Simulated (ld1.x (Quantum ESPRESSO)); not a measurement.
## Building the PAW potential for oxygen (PBE, scalar-relativistic).

```json
{
  "Element": "O (Z = 8)",
  "Generator": "ld1.x (Quantum ESPRESSO) 7.5",
  "Type": "PAW",
  "Functional": "PBE",
  "Relativity": "scalar-relativistic",
  "Frozen core": "[He]",
  "Valence charge": "6",
  "Reference configuration": "2s2 2p4",
  "Partial waves": "2s (bound): rcut 0.76, rcutus 0.96 bohr; 2s channel at 1.9 Ry: rcut 0.76, rcutus 0.96 bohr; 2p (bound): rcut 2.28, rcutus 2.48 bohr; 2p channel at 2.05 Ry: rcut 2.28, rcutus 2.48 bohr",
  "Local potential": "all-electron potential smoothed inside 1.14 bohr (lloc = -2)",
  "Core correction": "Bessel-smoothed model core inside 0.60 bohr",
  "Augmentation charge": "BG, radius 0.58 bohr"
}
```

Results:

```json
{
  "Cutoffs needed": "18 Ry and 30 Ry (the cutoffs (Ry, on a coarse ladder) from which the occupation-weighted sum of valence levels, in a spherical-Bessel basis at the reference potential, stays within 10 and 1 mRy of its value at 400 Ry)",
  "Ghost test": "no extra level below or beside the all-electron valence levels (s, p, d, f tested) (spherical-Bessel basis up to 400 Ry, 20 bohr box)",
  "Largest excitation error": "+1489 meV (all-electron minus pseudo) for 2s2 2p1, out of 7 test configurations",
  "Lowest eigenvalue of the overlap operator": "0.55 (s channel)"
}
```

Generation and tests took about 1.1 s on one core of a shared server CPU.
